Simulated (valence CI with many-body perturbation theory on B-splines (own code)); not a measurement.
# Fr LXXIII: electric-dipole lines

Level of theory: valence CI with perturbative core correlation (CI+MBPT): five valence electrons over a frozen Dirac-Fock core [Ne], a basis of 9 s, 9 p, 8 d, 6 f, 3 g, 1 h functions for each j, with the one-electron correlation potential Σ1 (screened to all orders), the two-electron term Σ2, the three-electron term Σ3, Breit, model QED; selected single and double excitations, second order for the rest (own B-spline code, finite nucleus).

No measured spectrum was set against this ion. As an estimate, large intervals hold to a few tenths of a per cent, small ones and those within an open d or f shell to about a per cent. Among the levels kept, up to 620 cm⁻¹ of a level comes from second order outside the variational space, and about a tenth of that is noise between levels of different J, which matters for small intervals.

Lines 101 to 150 of 209 in falling wavelength, among levels below 1597.2 eV, chosen from the strongest by gf and those to the six lowest levels. Wavelengths and rates use the calculated energies. Electric multipoles are in the length gauge, E1 and E2 with the static RPA response of the core. Weak lines are less certain than strong ones. Lines between different terms over intervals too small for the method are left out, as are lines whose strength nearly cancels. The highest levels of a list are the least certain.

Levels are named by their leading jj configuration (3d3/2^4 stands for four electrons in 3d with j = 3/2), which in mixed levels can hold well under half, so a name can repeat and another be missing. Letters in brackets count levels of one name in rising energy.

| λ vac (nm) | Upper | Lower | A (s⁻¹) | S (a.u.) |
| --- | --- | --- | --- | --- |
| 2.773 | (3s 3p1/2^2 3p3/2 3d5/2) J=3/2 [a] | (3s 3p1/2^2 3p3/2^2) J=1/2 | 4.26e+10 | 1.79e-03 |
| 2.738 | (3s 3p1/2^2 3p3/2 3d5/2) J=3/2 [a] | (3s 3p1/2^2 3p3/2^2) J=3/2 | 1.77e+11 | 7.18e-03 |
| 2.729 | (3s^2 3p1/2 3p3/2 3d5/2) J=3/2 [a] | (3s^2 3p1/2 3p3/2^2) J=5/2 | 4.96e+10 | 1.99e-03 |
| 2.704 | (3s^2 3p1/2 3p3/2 3d5/2) J=5/2 [a] | (3s^2 3p1/2 3p3/2^2) J=5/2 | 2.56e+11 | 1.50e-02 |
| 2.700 | (3s 3p1/2^2 3p3/2 3d5/2) J=5/2 [b] | (3s^2 3p1/2 3p3/2 3d3/2) J=3/2 [a] | 2.97e+10 | 1.73e-03 |
| 2.691 | (3s^2 3p1/2 3d3/2 3d5/2) J=7/2 [a] | (3s^2 3p1/2 3p3/2 3d3/2) J=7/2 | 1.36e+11 | 1.04e-02 |
| 2.665 | (3s^2 3p1/2 3d3/2 3d5/2) J=5/2 [b] | (3s^2 3p1/2 3p3/2 3d3/2) J=3/2 [b] | 5.53e+11 | 3.10e-02 |
| 2.665 | (3s 3p1/2^2 3p3/2 3d5/2) J=5/2 [b] | (3s^2 3p1/2 3p3/2 3d3/2) J=5/2 [a] | 2.63e+10 | 1.48e-03 |
| 2.660 | (3s^2 3p1/2 3d3/2 3d5/2) J=5/2 [a] | (3s^2 3p1/2 3p3/2 3d3/2) J=7/2 | 3.58e+10 | 1.99e-03 |
| 2.648 | (3s^2 3p1/2 3p3/2 3d5/2) J=3/2 [a] | (3s^2 3p1/2 3p3/2^2) J=3/2 | 3.98e+11 | 1.46e-02 |
| 2.626 | (3s 3p1/2^2 3p3/2 3d5/2) J=5/2 [a] | (3s 3p1/2^2 3p3/2^2) J=5/2 | 4.25e+11 | 2.28e-02 |
| 2.625 | (3s^2 3p1/2 3p3/2 3d5/2) J=5/2 [a] | (3s^2 3p1/2 3p3/2^2) J=3/2 | 1.50e+11 | 8.04e-03 |
| 2.625 | (3s^2 3p1/2^2 3d5/2) J=5/2 | (3s^2 3p1/2^2 3p3/2) J=3/2 | 5.99e+11 | 3.21e-02 |
| 2.612 | (3s^2 3p1/2 3d3/2 3d5/2) J=5/2 [a] | (3s^2 3p1/2 3p3/2 3d3/2) J=3/2 [a] | 4.09e+11 | 2.16e-02 |
| 2.610 | (3s^2 3p1/2 3p3/2 3d5/2) J=3/2 [b] | (3s^2 3p1/2 3p3/2^2) J=1/2 | 6.14e+11 | 2.16e-02 |
| 2.610 | (3s 3p1/2^2 3p3/2 3d5/2) J=1/2 | (3s 3p1/2^2 3p3/2^2) J=1/2 | 6.40e+11 | 1.12e-02 |
| 2.608 | (3s^2 3p1/2 3d3/2 3d5/2) J=7/2 [a] | (3s^2 3p1/2 3p3/2 3d3/2) J=5/2 [a] | 5.11e+11 | 3.58e-02 |
| 2.601 | (3s^2 3p1/2 3d3/2 3d5/2) J=3/2 [b] | (3s^2 3p1/2 3p3/2 3d3/2) J=3/2 [b] | 1.51e+11 | 5.24e-03 |
| 2.598 | (3s^2 3p1/2 3d3/2 3d5/2) J=9/2 | (3s^2 3p1/2 3p3/2 3d3/2) J=7/2 | 6.52e+11 | 5.64e-02 |
| 2.589 | (3s^2 3p1/2 3p3/2 3d5/2) J=1/2 | (3s^2 3p1/2 3p3/2^2) J=1/2 | 8.56e+11 | 1.47e-02 |
| 2.585 | (3s^2 3p1/2 3p3/2 3d5/2) J=5/2 [b] | (3s^2 3p1/2 3p3/2^2) J=5/2 | 2.56e+11 | 1.31e-02 |
| 2.584 | (3s^2 3p1/2 3d3/2 3d5/2) J=3/2 [b] | (3s^2 3p1/2 3p3/2 3d3/2) J=1/2 [b] | 4.77e+11 | 1.63e-02 |
| 2.581 | (3s 3p1/2^2 3p3/2 3d5/2) J=7/2 [a] | (3s 3p1/2^2 3p3/2^2) J=5/2 | 6.55e+11 | 4.44e-02 |
| 2.579 | (3s^2 3p1/2 3d3/2 3d5/2) J=5/2 [a] | (3s^2 3p1/2 3p3/2 3d3/2) J=5/2 [a] | 2.97e+11 | 1.51e-02 |
| 2.576 | (3s 3p1/2^2 3p3/2 3d5/2) J=3/2 [b] | (3s 3p1/2^2 3p3/2^2) J=1/2 | 4.96e+11 | 1.67e-02 |
| 2.573 | (3s^2 3p1/2 3d3/2 3d5/2) J=3/2 [a] | (3s^2 3p1/2 3p3/2 3d3/2) J=3/2 [a] | 4.24e+11 | 1.43e-02 |
| 2.572 | (3s^2 3p1/2 3p3/2^2) J=3/2 | (3s^2 3p1/2^2 3d3/2) J=3/2 | 5.70e+04 | 1.92e-09 |
| 2.566 | (3s^2 3p1/2 3d3/2 3d5/2) J=3/2 [a] | (3s^2 3p1/2 3p3/2 3d3/2) J=1/2 [a] | 2.72e+11 | 9.09e-03 |
| 2.565 | (3s^2 3p1/2 3p3/2 3d5/2) J=7/2 [b] | (3s^2 3p1/2 3p3/2^2) J=5/2 | 1.09e+12 | 7.26e-02 |
| 2.565 | (3s^2 3p1/2 3d3/2 3d5/2) J=5/2 [b] | (3s^2 3p1/2 3p3/2 3d3/2) J=5/2 [b] | 7.94e+10 | 3.96e-03 |
| 2.564 | (3s 3p1/2^2 3p3/2 3d5/2) J=5/2 [b] | (3s 3p1/2^2 3p3/2^2) J=3/2 | 9.17e+11 | 4.58e-02 |
| 2.555 | (3s 3p1/2^2 3p3/2 3d5/2) J=3/2 [a] | (3s 3p1/2^2 3p3/2^2) J=5/2 | 1.07e+11 | 3.53e-03 |
| 2.554 | (3s^2 3p1/2 3d3/2 3d5/2) J=1/2 | (3s^2 3p1/2 3p3/2 3d3/2) J=3/2 [a] | 1.76e+11 | 2.90e-03 |
| 2.547 | (3s^2 3p1/2 3d3/2 3d5/2) J=1/2 | (3s^2 3p1/2 3p3/2 3d3/2) J=1/2 [a] | 6.75e+11 | 1.10e-02 |
| 2.546 | (3s^2 3p1/2 3d3/2 3d5/2) J=7/2 [b] | (3s^2 3p1/2 3p3/2 3d3/2) J=5/2 [b] | 7.35e+11 | 4.79e-02 |
| 2.545 | (3s 3p1/2^2 3p3/2 3d5/2) J=3/2 [b] | (3s 3p1/2^2 3p3/2^2) J=3/2 | 7.30e+10 | 2.38e-03 |
| 2.541 | (3s^2 3p1/2 3d3/2 3d5/2) J=3/2 [a] | (3s^2 3p1/2 3p3/2 3d3/2) J=5/2 [a] | 9.94e+10 | 3.22e-03 |
| 2.513 | (3s^2 3p1/2 3p3/2 3d5/2) J=5/2 [b] | (3s^2 3p1/2 3p3/2^2) J=3/2 | 1.19e+12 | 5.58e-02 |
| 2.509 | (3s^2 3p1/2 3p3/2 3d5/2) J=3/2 [b] | (3s^2 3p1/2 3p3/2^2) J=5/2 | 1.15e+11 | 3.59e-03 |
| 2.501 | (3s^2 3p1/2 3p3/2^2) J=5/2 | (3s^2 3p1/2^2 3d3/2) J=3/2 | 1.58e+09 | 7.30e-05 |
| 2.482 | (3s 3p1/2^2 3p3/2 3d5/2) J=7/2 [b] | (3s 3p1/2^2 3p3/2^2) J=5/2 | 3.43e+11 | 2.07e-02 |
| 2.450 | (3s^2 3p1/2 3d3/2 3d5/2) J=3/2 [a] | (3s 3p1/2^2 3p3/2^2) J=3/2 | 5.03e+10 | 1.46e-03 |
| 2.441 | (3s^2 3p1/2 3p3/2 3d5/2) J=3/2 [b] | (3s^2 3p1/2 3p3/2^2) J=3/2 | 1.74e+07 | 5.00e-07 |
| 2.422 | (3s^2 3p1/2 3p3/2 3d5/2) J=1/2 | (3s^2 3p1/2 3p3/2^2) J=3/2 | 1.08e+11 | 1.51e-03 |
| 2.408 | (3s^2 3p1/2 3p3/2^2) J=1/2 | (3s^2 3p1/2^2 3d3/2) J=3/2 | 7.54e+07 | 1.04e-06 |
| 2.403 | (3s 3p1/2^2 3p3/2 3d5/2) J=5/2 [b] | (3s 3p1/2^2 3p3/2^2) J=5/2 | 4.08e+10 | 1.68e-03 |
| 2.386 | (3s 3p1/2^2 3p3/2 3d5/2) J=3/2 [b] | (3s 3p1/2^2 3p3/2^2) J=5/2 | 3.83e+10 | 1.03e-03 |
| 2.297 | (3s^2 3p1/2 3d3/2 3d5/2) J=7/2 [b] | (3s^2 3p1/2 3p3/2 3d3/2) J=5/2 [a] | 2.35e+10 | 1.12e-03 |
| 1.616 | (3s 3p1/2^2 3d3/2^2) J=3/2 | (3s^2 3p1/2 3p3/2^2) J=1/2 | 2.30e+07 | 1.91e-07 |
| 1.577 | (3s 3p1/2^2 3d3/2^2) J=3/2 | (3s^2 3p1/2 3p3/2^2) J=5/2 | 5.57e+07 | 4.31e-07 |

The calculation behind this needed 2.7 min of wall time on one thread of Arm Neoverse V2. The host was shared, so the time is rough.
